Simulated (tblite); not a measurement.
Species: C6H5S (doublet state).
SMILES: `C#C[C]1CC=CS1`

Computed values, GFN2-xTB/tblite, gas phase, harmonic and unscaled. Against measured fundamentals such values can be off by several per cent, at times by over 20. Open shells enter through the occupations alone, without spin polarisation, and single modes of such species can be off by tens of per cent.

Harmonic wavenumbers (cm⁻¹): 92.7, 131.6, 221.6, 306.0, 376.6, 421.9, 440.8, 498.1, 624.9, 667.1, 685.4, 716.4, 797.0, 835.1, 904.6, 998.6, 1056.6, 1083.5, 1110.3, 1220.5, 1254.7, 1327.2, 1434.1, 1624.6, 2142.5, 2845.5, 2894.0, 3111.8, 3145.7, 3402.5.

A = 4912, B = 1788, C = 1322 MHz; mass 109.011 u (most abundant isotopes); point group Cs, symmetry number 1; spin multiplicity 2.

**Question.** Zero-point energy?

**Answer.** ½Σν̃ = 18186 cm⁻¹ = 52.00 kcal/mol.

**Question.** Give the ideal-gas entropy at 200 K and 1 bar in the rigid-rotor, harmonic-oscillator model (classical rotation).

**Answer.** Translation 38.02, rotation 26.53, vibration 9.09, spin (R ln 2) 1.38: S = 75.0 cal/(mol K).

**Question.** And Cp and H(200 K) − H(0)?

**Answer.** Cp = 20.73 cal/(mol K), of which vibrations give 12.79 (their classical limit is 30 R = 59.6); H(200 K) − H(0) = 2.70 kcal/mol without the zero-point energy, 1.11 from vibrations.

**Question.** How do the functions run with temperature in this model?

**Answer.** 
| T (K) | S (cal/(mol K)) | Cp (cal/(mol K)) | H − H(0) (kcal/mol) | G − H(0) (kcal/mol) | ln q(vib) |
| --- | --- | --- | --- | --- | --- |
| 100 | 63.6 | 13.2 | 1.01 | -5.35 | 0.53 |
| 300 | 84.9 | 28.2 | 5.15 | -20.31 | 3.27 |
| 500 | 102.1 | 39.5 | 12.01 | -39.06 | 6.47 |
| 800 | 123.1 | 49.3 | 25.48 | -72.96 | 11.18 |
| 1000 | 134.5 | 53.3 | 35.76 | -98.75 | 14.08 |

q(vib) and H(0) count from the zero-point level.

**Question.** Which modes carry the vibrational entropy at 200 K?

**Answer.** 92.7 cm⁻¹: 2.83; 131.6 cm⁻¹: 2.17; 221.6 cm⁻¹: 1.26; 306.0 cm⁻¹: 0.78; 376.6 cm⁻¹: 0.52; 421.9 cm⁻¹: 0.40 cal/(mol K); the other 24 give 1.14 together.

**Question.** What must be added to the electronic energy to get the Gibbs energy at 200 K and 1 bar?

**Answer.** ZPE + [H(200 K) − H(0)] − T·S = 52.00 + 2.70 − 15.00 = 39.70 kcal/mol.

Hindered rotation and anharmonicity are outside this model.

The GFN2-xTB harmonic vibrations run behind this (12 atoms in its input) needed 0.31 s (wall time) on one thread of Arm Neoverse V1. The host was shared with other jobs, which can slow a run.
